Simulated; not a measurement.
`C1=C[O][Cu-][O+]=C1` + HBr → `[Cu][Br]` + `O=C/C=C\O` at 400 K and 1 bar (ligand exchange at a Cu–O bond).

Program: an electronic-structure code. Geometries: PBE0-D4/def2-TZVP. ΔE: electronic, gas phase. CBS: MP2 limit from def2 TZ/QZ plus the TZ coupled-cluster correction, frozen cores. For Br outer-core shells are correlated without core-valence functions, which leaves a few kJ/mol of doubt a bond. Scalar relativity is left out up to krypton. One conformer a species, not always the lowest.

| species | CCSD(T)/CBS energy (Eh) | H − E (kJ/mol) | S (J/(mol·K)) |
| --- | --- | --- | --- |
| `C1=C[O][Cu-][O+]=C1` | -1905.80810 | 178.3 | 350.7 |
| HBr | -2573.91920 | 27.6 | 207.2 |
| `[Cu][Br]` | -4212.85462 | 15.3 | 259.5 |
| `O=C/C=C\O` | -266.88308 | 200.8 | 313.0 |

H − E and S are ideal-gas, rigid-rotor, harmonic terms from PBE0-D4/def2-TZVP, for one conformer and one mirror image of each species. 1 Eh = 2625.50 kJ/mol, R = 8.31446 J/(mol·K).

Q: By hand: ΔE, ΔH, ΔS and ΔG.

A: ΔE = (-4212.85462) + (-266.88308) − (-1905.80810) − (-2573.91920) = -0.01040 Eh = -27.3 kJ/mol. Δ(H − E) = 15.3 + 200.8 − 178.3 − 27.6 = 10.2, so ΔH = -17.1 kJ/mol. ΔS = 259.5 + 313.0 − 350.7 − 207.2 = 14.6 J/(mol·K). ΔG = -17.1 − 400 × (14.6)/1000 = -22.9 kJ/mol.

Q: By hand: the equilibrium constant, and the temperature at which ΔG would vanish if ΔH and ΔS stayed fixed.

A: log₁₀ K = −ΔG/(RT ln 10) = 3.0. ΔH and −TΔS have one sign here, so there is no such temperature.

TΔS isn't small against ΔH here. A doubt of 5 kJ/mol in ΔE shifts log₁₀ K by 0.7 here. Other conformers and mirror images would add mixing entropy, several J/(mol·K) or more a flexible species. These are equilibria of isolated gas molecules and say nothing of rates. Largest T1 diagnostic: 0.025 (customary marks: 0.02 for closed shells, 0.045 for open ones).

Wall-clock times of runs on species here (2 to 9 atoms): PBE0-D4/def2-TZVP relaxation (4 runs), 2.5 to 53 s each; PBE0-D4/def2-TZVP vibrational analysis (4 runs), 3.5 s to 3.8 min each. They ran on 2 to 4 threads of AMD EPYC 7R13 or Arm Neoverse V1 (where recorded). Some hosts were shared, and the program was a development build.
